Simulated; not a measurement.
Species: Mt. Configuration: [Rn] 5f14 6d7 7s2 (a chosen configuration; the ground configuration is not known). All-electron calculation, Dirac Kohn-Sham, PBE, spin-unpolarised, spherical densities, point nucleus; open shells fill j = l - 1/2 first. Program: a radial shooting solver on a logarithmic mesh with Libxc functionals.

Normalised radial functions P(r) = r R(r) (large component), r in bohr:

r           5f5/2
0.001609   0.0000
0.002216   0.0000
0.003027   0.0000
0.004135   0.0000
0.005649   0.0001
0.007718   0.0002
0.01054    0.0007
0.0144     0.0020
0.01968    0.0056
0.02688    0.0152
0.03702    0.0401
0.05058    0.0957
0.0691     0.2065
0.0944     0.3885
0.129      0.6049
0.1762     0.7138
0.2407     0.5010
0.3288    -0.1156
0.4492    -0.8641
0.6186    -1.2608
0.8452    -1.0946
1.155     -0.6558
1.577     -0.2781
2.155     -0.0817
2.944     -0.0156
4.022     -0.0017
5.495     -0.0001
7.507     0.0000

5f5/2: eigenvalue -51.342 eV, 1 radial node at r = 0.313 bohr, <r> = 0.768 bohr, 90 % of the charge inside 1.17 bohr.

The run behind this needed 0.25 s on one thread of Intel Xeon Platinum 8375C. The host was shared, so the time is rough.
